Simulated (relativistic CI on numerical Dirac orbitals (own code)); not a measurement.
**Energy levels of Db XCIX**

Calculated at this level of theory: Dirac-Coulomb-Breit CI, KLI orbitals optimised for each configuration, a model potential for QED, unscaled Slater integrals (own radial code, finite nucleus).

Configurations in the expansion (outside the closed core 1s2): 2s²2p³, 2s2p⁴, 2p⁵, 2s²2p²3s, 2s²2p²3p, 2s²2p²3d, 2p⁴3s, 2p⁴3p, 2s2p³3s, 2p⁴3d, 2s2p³3p, 2s²2p²4s, 2s2p³3d, 2s²2p²4p, 2s²2p²4d, 2s²2p²4f. Levels of other configurations are missing.

The lowest level is 2s²2p³ ²P°3/2, with 50 % of that term; Hund's rules for 2s²2p³ give ⁴S° with J = 3/2, of which the calculation keeps J, while another term leads.

| No. | Configuration | Term | J | E (eV) | % | Next component (%) | Landé g | Lifetime (s) |
| --- | --- | --- | --- | --- | --- | --- | --- | --- |
| 1 | 2s²2p³ | ²P° | 3/2 | 0.0 | 50 | 28 ²D° | 1.262 |  |
| 2 | 2s²2p³ | ⁴S° | 3/2 | 7794.0 | 56 | 44 ²D° | 1.400 | 2.62e-13 |
| 3 | 2s²2p³ | ²D° | 5/2 | 7809.6 | 100 |  | 1.116 | 1.35e-12 |
| 4 | 2s²2p³ | ²P° | 1/2 | 7911.0 | 100 |  | 0.548 | 4.92e-13 |
| 5 | 2s2p⁴ | ⁴P | 5/2 | 8411.7 | 68 | 32 ²D | 1.387 | 7.44e-15 |
| 6 | 2s2p⁴ | ²S | 1/2 | 8594.4 | 66 | 23 ⁴P | 1.896 | 2.27e-15 |
| 7 | 2s2p⁴ | ²P | 3/2 | 8597.0 | 54 | 34 ²D | 1.133 | 1.17e-15 |
| 8 | 2s²2p³ | ²P° | 3/2 | 15751.4 | 50 | 28 ²D° | 1.254 | 9.22e-14 |
| 9 | 2s2p⁴ | ⁴P | 3/2 | 16272.7 | 87 | 8 ²D | 1.560 | 2.33e-15 |
| 10 | 2s2p⁴ | ²D | 5/2 | 16312.6 | 68 | 32 ⁴P | 1.238 | 2.36e-15 |
| 11 | 2s2p⁴ | ²D | 3/2 | 16446.2 | 58 | 41 ²P | 0.944 | 9.89e-16 |
| 12 | 2s2p⁴ | ²P | 1/2 | 16447.2 | 66 | 34 ⁴P | 1.296 | 9.80e-16 |
| 13 | 2s²2p²3s | ⁴P | 1/2 | 17102.5 | 45 | 33 ²S | 1.956 | 6.49e-16 |
| 14 | 2p⁵ | ²P° | 3/2 | 17130.1 | 99 |  | 1.258 | 7.88e-16 |
| 15 | 2s²2p²3p | ²P° | 1/2 | 17288.9 | 48 | 37 ⁴D° | 0.618 | 4.32e-14 |
| 16 | 2s²2p²3p | ²P° | 3/2 | 19603.6 | 36 | 19 ⁴D° | 1.301 | 1.23e-14 |
| 17 | 2s²2p²3d | ²D | 3/2 | 19733.8 | 44 | 31 ⁴F | 0.766 | 8.82e-16 |
| 18 | 2s²2p²3d | ²D | 5/2 | 20233.2 | 38 | 17 ⁴D | 1.170 | 1.57e-16 |
| 19 | 2s2p⁴ | ⁴P | 1/2 | 24318.9 | 43 | 34 ²S | 1.864 | 1.15e-15 |
| 20 | 2s²2p²3s | ⁴P | 3/2 | 24940.1 | 88 | 9 ²P | 1.618 | 1.11e-15 |
| 21 | 2s²2p²3s | ²D | 5/2 | 24953.3 | 66 | 34 ⁴P | 1.256 | 9.80e-16 |
| 22 | 2s²2p²3s | ²P | 1/2 | 24956.4 | 67 | 33 ⁴P | 1.261 | 4.90e-16 |
| 23 | 2s²2p²3s | ²D | 3/2 | 24967.3 | 64 | 35 ²P | 0.897 | 5.13e-16 |
| 24 | 2p⁵ | ²P° | 1/2 | 24997.7 | 100 |  | 0.548 | 5.85e-16 |
| 25 | 2s²2p²3p | ⁴P° | 1/2 | 25119.1 | 50 | 28 ⁴D° | 1.703 | 5.81e-14 |
| 26 | 2s²2p²3p | ⁴D° | 3/2 | 25122.6 | 53 | 24 ²D° | 1.080 | 5.34e-14 |
| 27 | 2s²2p²3p | ²F° | 5/2 | 25129.6 | 51 | 30 ²D° | 0.990 | 4.81e-14 |
| 28 | 2s²2p²3p | ²P° | 3/2 | 25230.0 | 43 | 24 ²D° | 1.257 | 2.64e-14 |
| 29 | 2s2p³3s | ⁴P° | 5/2 | 25496.6 | 50 | 23 ⁶S° | 1.528 | 1.28e-15 |
| 30 | 2s²2p²4s | ⁴P | 1/2 | 25511.7 | 45 | 33 ²S | 1.975 | 8.18e-16 |
| 31 | 2s2p³3s | ²P° | 3/2 | 25550.8 | 35 | 23 ⁴S° | 1.359 | 5.43e-16 |
| 32 | 2s²2p²4p | ²P° | 1/2 | 25585.8 | 47 | 36 ⁴D° | 0.644 | 1.23e-15 |
| 33 | 2s2p³3s | ²P° | 1/2 | 25663.8 | 43 | 28 ⁴D° | 0.804 | 4.59e-16 |
| 34 | 2s2p³3s | ²P° | 3/2 | 25684.9 | 41 | 22 ⁴S° | 1.337 | 7.71e-16 |
| 35 | 2s2p³3p | ²D | 5/2 | 25694.3 | 27 | 21 ⁴P | 1.262 | 3.67e-16 |
| 36 | 2s2p³3p | ⁴P | 3/2 | 25699.7 | 30 | 19 ⁶P | 1.584 | 9.21e-16 |
| 37 | 2s2p³3p | ²D | 3/2 | 25846.5 | 37 | 20 ⁴F | 0.934 | 4.41e-16 |
| 38 | 2s2p³3p | ²P | 1/2 | 25846.7 | 37 | 29 ⁴P | 1.251 | 3.18e-16 |
| 39 | 2s²2p²4p | ²P° | 3/2 | 26538.9 | 37 | 19 ⁴D° | 1.315 | 5.26e-15 |
| 40 | 2s²2p²4d | ²D | 3/2 | 26588.0 | 44 | 31 ⁴F | 0.781 | 1.14e-15 |
| 41 | 2s²2p²4d | ²D | 5/2 | 26801.2 | 38 | 17 ⁴D | 1.183 | 3.71e-16 |
| 42 | 2s²2p²4f | ²F° | 5/2 | 26822.0 | 43 | 29 ⁴G° | 0.840 | 7.04e-16 |
| 43 | 2s²2p²4f | ²F° | 7/2 | 26917.4 | 38 | 17 ²G° | 1.126 | 7.28e-16 |
| 44 | 2s²2p²3p | ⁴D° | 5/2 | 27424.6 | 50 | 36 ⁴P° | 1.383 | 1.19e-14 |
| 45 | 2s²2p²3p | ²P° | 1/2 | 27429.1 | 38 | 29 ⁴P° | 1.535 | 1.17e-14 |

Energies count from the lowest computed level; ° marks odd parity; lifetimes are radiative, by E1, M1, E2, M2 decay to levels of this space only.

The mean weight of the leading LS term, summed over parents, in these 45 levels is 54 %, and that of the leading jj configuration (from the same eigenvectors) 100 %, so jj coupling describes them better and the LS labels are nominal.

At this charge energies of transitions that change n are usually good to better than 1 %, and those within a shell (Δn = 0) to a few per cent.

LS names give the leading component of a level, which can be under half, so a name can repeat, a term be missing and a line seem to break the LS rules.

Time and hardware: the calculation behind this took 1 s of wall time on one thread (processor not recorded).
